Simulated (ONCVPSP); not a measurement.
Building the ONCV potential for Pb (Z = 82) (PBEsol, scalar-relativistic).

ONCVPSP 4.0.1 input, shortened (lines: element, Z, core and valence counts, functional; n l f; lmax; l rc ep ncon nbas qcut; lloc lpopt rc5 dvloc0; l nproj debl; icmod fcfact rcfact), PBEsol, scalar-relativistic:

```
  Pb 82.00   11    4  -116133      upf
    1    0    2.00
    2    0    2.00
    2    1    6.00
    3    0    2.00
    3    1    6.00
    3    2   10.00
    4    0    2.00
    4    1    6.00
    4    2   10.00
    5    0    2.00
    5    1    6.00
    4    3   14.00
    5    2   10.00
    6    0    2.00
    6    1    1.00
    3
    0    1.95    0.00    5    8    3.10
    1    1.00    0.00    5    8    7.50
    2    1.20    0.00    4    7    9.50
    3    0.90    0.00    5   10   22.50
    4    1    0.85    3.00
    0    2    3.80
    1    2    3.80
    2    1    1.30
    3    3    1.90
    2    0.70    1.20
```

All-electron outer shells of the reference configuration (PBEsol, scalar-relativistic, ld1.x):

| shell | level (eV) | outermost node (bohr) | outermost maximum (bohr) |
| --- | --- | --- | --- |
| 5s | -151.92 | 0.45 | 0.79 |
| 4f | -140.67 | – | 0.35 |
| 5p | -93.54 | 0.49 | 0.88 |
| 5d | -28.86 | 0.52 | 1.07 |
| 6s | -19.31 | 1.01 | 1.95 |
| 6p | -9.88 | 1.18 | 2.50 |

Task: Is a potential produced?

Result: No. ONCVPSP 4.0.1 stopped with "oncvpsp: lschvkbb ERROR 2 1 100": the bound-state solver with the separable projectors failed. The 6p radius of 1.00 bohr lies inside the outermost node of the all-electron wave at 1.18 bohr.

The ONCVPSP run behind this lasted 5.1 s of wall time on one thread (processor not recorded).
